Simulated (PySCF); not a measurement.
# $^{33}$S chemical shifts

No relativistic terms, one averaged value for each set of equivalent atoms, gas phase, one computed conformer. GFN2-xTB geometry; NMR shieldings at PBE0/pcSseg-1/GIAO; PySCF.

Shieldings were converted by a linear fit to measured shifts: $^{33}$S (scatter 33.3 ppm rms vs sulfate, solution or neat liquid). A few per cent of atoms miss by over 2 rms, more outside the fitted compound classes.

**Question.** Give the $^{33}$S shifts of `C[S@](=O)CS(C)(=O)=O`.

**Answer.** 
```
                                                compound           environment  δ (ppm)
[CH3:1][S@:2](=[O:3])[CH2:4][S:5]([CH3:6])(=[O:7])=[O:8]  S2: sulfoxide sulfur      -20
[CH3:1][S@:2](=[O:3])[CH2:4][S:5]([CH3:6])(=[O:7])=[O:8]    S5: sulfone sulfur      -30
```

**Question.** Order these by $^{33}$S shift, lowest first.
A. C[C@@H](S[SiH3])C(=O)C[SiH3]
B. O=[S@@]1CC[C@H]1C/C=C\F
C. CC[Si@@H](S[SiH3])C(C)=O
D. [SiH3][SiH2]S[Si@@H](Cl)C1CC1
E. CC(C)[P@](=S)(CO)C[SiH3]

**Answer.** C (-630 ppm, sulfur bonded to 2 Si), E (-589 ppm, sulfur bonded to P), D (-538 ppm, sulfur bonded to 2 Si), A (-404 ppm, sulfur bonded to C, Si), B (34 ppm, sulfoxide sulfur).

Run times: 6 timed runs behind this (PBE0/pcSseg-1 NMR shielding; inputs of 16 to 24 atoms) needed 31 s to 2.8 min of wall time each (median 56 s), on one thread of various Arm Neoverse and Intel Xeon processors (where recorded). Some hosts were shared with other jobs, which can slow a run.
